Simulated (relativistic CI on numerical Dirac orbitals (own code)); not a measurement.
Radial Dirac CI calculation of Ag⁴³⁺.

Command:

```sh
python run_levels.py task.json out
```

Input:

```
atom Ag  Z=47  charge=43  electrons=4
nucleus A=107  rms_radius_fm=4.0909
hamiltonian dirac-coulomb  breit=on  qed=on  c_scale=1
orbitals kli  potential=per-configuration
slater_scale 0.6
correlation none
mixing on
grid step=0.0125 r_max=2.9
scf mixing=0.4 start=green max_iterations=150 tolerance=2e-08 node_fill=0.05
configurations
  [He] 2s2
end
```

Output:

```
SCF 1: [He] 2s2
 iter      energy (Ha)   residual   last orbital (Ha)
    1     -2774.219379   1.52e+00   -281.33062
    2     -2774.829734   9.10e-01   -272.74764
    3     -2775.175427   5.97e-03   -260.27887
    4     -2775.175353   3.63e-04   -260.27060
    5     -2775.175354   3.47e-06   -260.26437
    6     -2775.175354   2.00e-07   -260.26441
    7     -2775.175354   3.28e-09   -260.26441
orbital energies (Ha): 1s -1082.2354  2s -260.2644
configuration averages (Ha): Dirac-Coulomb, Breit, QED
  2s2                          -2775.175354    1.694020    2.301089
levels: no., configuration, term, J, E (cm-1), weight
   1 2s2                    1S   0                0.0  1.00
lowest total energy -2771.180244 Ha
end: converged
```

Against the reference input this run has: Slater scale 0.6, nuclear radius 4.0909 fm. The reference run ends at -2771.160971 Ha with Breit and QED terms. With a changed speed of light or nuclear radius the levels are not those of the real ion, and the QED model is not rescaled.
